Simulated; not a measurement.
Input (B3LYP-D3(BJ)/def2-TZVP):

Input:
```yaml
crystal:
  periodic: [false, false, false]
  atoms:
    - {symbol: O, position_ang: [-2.06781993, 0.38864619, 0.45723821]}
    - {symbol: C, position_ang: [-0.93595206, 0.12926524, 0.05034410]}
    - {symbol: B, position_ang: [0.47447164, -0.01172477, 0.01252231]}
    - {symbol: F, position_ang: [1.30828178, 0.89369781, -0.68823989]}
    - {symbol: F, position_ang: [1.11369939, -1.26808356, 0.15451884]}
basis:
  gaussian:
    orbitals: def2-TZVP
hamiltonian:
  xc: b3lyp
  dispersion: d3bj
total_charge: -1
relax: {f_tol: 0.002, max_steps: 150}
```

Output:

```
Functional definition: B3LYP
integrals: 0.05 GiB planned
812 factors; their error is unknown
mean field: 0.52 GiB planned
mean field evaluation 1: about -9198.6561 eV, gradient 2.8e1 eV
mean field evaluation 2: about -9194.5022 eV, gradient 5.2e1 eV
mean field evaluation 4: about -9200.4145 eV, gradient 5.3e0 eV
mean field evaluation 8: about -9200.4889 eV, gradient 2.7e-1 eV
mean field evaluation 16: about -9200.4890 eV, gradient 6.4e-5 eV
mean field -9200.48901127 eV, -338.1117348489 hartree, gradient 6.4e-5 eV, S^2 0.000000; 0 other end points of the search recorded, 0 dependent functions left out
the calculation of the forces begins
reference -9200.48923389 eV, -338.1117430300 hartree; 19, 19 occupied and 136, 136 virtual orbitals, 812 factors
relax step   1: F+E_penalty+E_count = -9200.59919775 eV  Δ(F+E_penalty+E_count) = +0.000e0 eV  max|allowed force component| = 2.705e0 eV/Å  Δτ_max = 0.0000 Å  (29 SCF iters, accepted)
these checks for a lower state are left out or cut short: starts, cluster_reference, orbital_swaps, neighbouring_geometries, increment
integrals: 0.05 GiB planned
812 factors; their error is unknown
mean field: 0.52 GiB planned
mean field -9200.51389180 eV, -338.1126491914 hartree, gradient 2.7e-5 eV, S^2 0.000000; 0 other end points of the search recorded, 0 dependent functions left out
the calculation of the forces begins
reference -9200.51411368 eV, -338.1126573453 hartree; 19, 19 occupied and 136, 136 virtual orbitals, 812 factors
relax step   2: F+E_penalty+E_count = -9200.62358581 eV  Δ(F+E_penalty+E_count) = -2.439e-2 eV  max|allowed force component| = 6.726e-1 eV/Å  Δτ_max = 0.1191 Å  (40 SCF iters, accepted)
these checks for a lower state are left out or cut short: starts, cluster_reference, orbital_swaps, neighbouring_geometries, increment
integrals: 0.05 GiB planned
812 factors; their error is unknown
mean field: 0.52 GiB planned
mean field evaluation 32: about -9200.5304 eV, gradient 6.9e-6 eV
mean field -9200.53044361 eV, -338.1132574592 hartree, gradient 6.9e-6 eV, S^2 0.000000; 0 other end points of the search recorded, 0 dependent functions left out
the calculation of the forces begins
reference -9200.53066648 eV, -338.1132656495 hartree; 19, 19 occupied and 136, 136 virtual orbitals, 812 factors
relax step   3: F+E_penalty+E_count = -9200.64011213 eV  Δ(F+E_penalty+E_count) = -1.653e-2 eV  max|allowed force component| = 1.012e0 eV/Å  Δτ_max = 0.0978 Å  (43 SCF iters, accepted)
these checks for a lower state are left out or cut short: starts, cluster_reference, orbital_swaps, neighbouring_geometries, increment
integrals: 0.05 GiB planned
812 factors; their error is unknown
mean field: 0.52 GiB planned
mean field -9200.54470118 eV, -338.1137814151 hartree, gradient 8.0e-6 eV, S^2 0.000000; 0 other end points of the search recorded, 0 dependent functions left out
the calculation of the forces begins
reference -9200.54492347 eV, -338.1137895841 hartree; 19, 19 occupied and 136, 136 virtual orbitals, 812 factors
relax step   4: F+E_penalty+E_count = -9200.65444695 eV  Δ(F+E_penalty+E_count) = -1.433e-2 eV  max|allowed force component| = 7.001e-1 eV/Å  Δτ_max = 0.0226 Å  (36 SCF iters, accepted)
these checks for a lower state are left out or cut short: starts, cluster_reference, orbital_swaps, neighbouring_geometries, increment
integrals: 0.05 GiB planned
812 factors; their error is unknown
mean field: 0.52 GiB planned
mean field -9200.55499140 eV, -338.1141595738 hartree, gradient 2.7e-5 eV, S^2 0.000000; 0 other end points of the search recorded, 0 dependent functions left out
the calculation of the forces begins
reference -9200.55521333 eV, -338.1141677295 hartree; 19, 19 occupied and 136, 136 virtual orbitals, 812 factors
relax step   5: F+E_penalty+E_count = -9200.66490706 eV  Δ(F+E_penalty+E_count) = -1.046e-2 eV  max|allowed force component| = 4.024e-1 eV/Å  Δτ_max = 0.0144 Å  (36 SCF iters, accepted)
these checks for a lower state are left out or cut short: starts, cluster_reference, orbital_swaps, neighbouring_geometries, increment
integrals: 0.05 GiB planned
812 factors; their error is unknown
mean field: 0.52 GiB planned
mean field -9200.56495803 eV, -338.1145258408 hartree, gradient 1.9e-5 eV, S^2 0.000000; 0 other end points of the search recorded, 0 dependent functions left out
the calculation of the forces begins
reference -9200.56518199 eV, -338.1145340710 hartree; 19, 19 occupied and 136, 136 virtual orbitals, 812 factors
relax step   6: F+E_penalty+E_count = -9200.67469989 eV  Δ(F+E_penalty+E_count) = -9.793e-3 eV  max|allowed force component| = 6.667e-1 eV/Å  Δτ_max = 0.1274 Å  (39 SCF iters, accepted)
these checks for a lower state are left out or cut short: starts, cluster_reference, orbital_swaps, neighbouring_geometries, increment
integrals: 0.05 GiB planned
812 factors; their error is unknown
mean field: 0.52 GiB planned
mean field -9200.57537028 eV, -338.1149084838 hartree, gradient 1.7e-5 eV, S^2 0.000000; 0 other end points of the search recorded, 0 dependent functions left out
the calculation of the forces begins
reference -9200.57559403 eV, -338.1149167066 hartree; 19, 19 occupied and 136, 136 virtual orbitals, 812 factors
relax step   7: F+E_penalty+E_count = -9200.68519667 eV  Δ(F+E_penalty+E_count) = -1.050e-2 eV  max|allowed force component| = 1.959e-1 eV/Å  Δτ_max = 0.0167 Å  (36 SCF iters, accepted)
these checks for a lower state are left out or cut short: starts, cluster_reference, orbital_swaps, neighbouring_geometries, increment
integrals: 0.05 GiB planned
812 factors; their error is unknown
mean field: 0.52 GiB planned
mean field evaluation 64: about -9200.5762 eV, gradient 2.3e-1 eV
mean field -9200.57627973 eV, -338.1149419057 hartree, gradient 1.9e-5 eV, S^2 0.000000; 0 other end points of the search recorded, 0 dependent functions left out
the calculation of the forces begins
reference -9200.57650326 eV, -338.1149501200 hartree; 19, 19 occupied and 136, 136 virtual orbitals, 812 factors
relax step   8: F+E_penalty+E_count = -9200.68620299 eV  Δ(F+E_penalty+E_count) = -1.006e-3 eV  max|allowed force component| = 2.091e-1 eV/Å  Δτ_max = 0.0097 Å  (34 SCF iters, accepted)
these checks for a lower state are left out or cut short: starts, cluster_reference, orbital_swaps, neighbouring_geometries, increment
integrals: 0.05 GiB planned
812 factors; their error is unknown
mean field: 0.52 GiB planned
mean field -9200.57590177 eV, -338.1149280159 hartree, gradient 1.8e-5 eV, S^2 0.000000; 0 other end points of the search recorded, 0 dependent functions left out
the calculation of the forces begins
reference -9200.57612538 eV, -338.1149362332 hartree; 19, 19 occupied and 136, 136 virtual orbitals, 812 factors
relax step   9: F+E_penalty+E_count = -9200.68586238 eV  Δ(F+E_penalty+E_count) = +3.406e-4 eV  max|allowed force component| = 1.146e-1 eV/Å  Δτ_max = 0.0155 Å  (34 SCF iters, rejected (line search))
these checks for a lower state are left out or cut short: starts, cluster_reference, orbital_swaps, neighbouring_geometries, increment
integrals: 0.05 GiB planned
812 factors; their error is unknown
mean field: 0.52 GiB planned
mean field -9200.57658929 eV, -338.1149532818 hartree, gradient 1.9e-5 eV, S^2 0.000000; 0 other end points of the search recorded, 0 dependent functions left out
the calculation of the forces begins
reference -9200.57681288 eV, -338.1149614984 hartree; 19, 19 occupied and 136, 136 virtual orbitals, 812 factors
relax step  10: F+E_penalty+E_count = -9200.68653335 eV  Δ(F+E_penalty+E_count) = -3.304e-4 eV  max|allowed force component| = 3.854e-3 eV/Å  Δτ_max = 0.0016 Å  (36 SCF iters, accepted)
these checks for a lower state are left out or cut short: starts, cluster_reference, orbital_swaps, neighbouring_geometries, increment
integrals: 0.05 GiB planned
812 factors; their error is unknown
mean field: 0.52 GiB planned
mean field -9200.57659079 eV, -338.1149533368 hartree, gradient 1.9e-5 eV, S^2 0.000000; 0 other end points of the search recorded, 0 dependent functions left out
the calculation of the forces begins
reference -9200.57681438 eV, -338.1149615535 hartree; 19, 19 occupied and 136, 136 virtual orbitals, 812 factors
relax step  11: F+E_penalty+E_count = -9200.68653361 eV  Δ(F+E_penalty+E_count) = -2.570e-7 eV  max|allowed force component| = 1.769e-4 eV/Å  Δτ_max = 0.0001 Å  (37 SCF iters, accepted)
integrals: 0.05 GiB planned
812 factors; their error is unknown
mean field: 0.52 GiB planned
mean field evaluation 96: about -9200.5766 eV, gradient 1.9e-5 eV
mean field -9200.57659079 eV, -338.1149533368 hartree, gradient 1.9e-5 eV, S^2 0.000000; 1 other end points of the search recorded, 0 dependent functions left out
the calculation of the forces begins
reference -9200.57681438 eV, -338.1149615535 hartree; 19, 19 occupied and 136, 136 virtual orbitals, 812 factors
Total energy: -9200.68675719 eV, -338.1190018774 hartree
Atom 0 at    -2.088453     0.370353     0.404189 Å, force     0.000039    -0.000054     0.000024 eV/Å
Atom 1 at    -0.916863     0.175356     0.173563 Å, force    -0.000122     0.000053    -0.000002 eV/Å
Atom 2 at     0.468896    -0.055255    -0.099254 Å, force    -0.000084     0.000086    -0.000029 eV/Å
Atom 3 at     1.311825     0.905454    -0.668803 Å, force     0.000112     0.000093    -0.000053 eV/Å
Atom 4 at     1.117276    -1.264108     0.176688 Å, force     0.000054    -0.000177     0.000061 eV/Å
Dipole moment:     0.234799    -0.039085    -0.046223 e Å
```
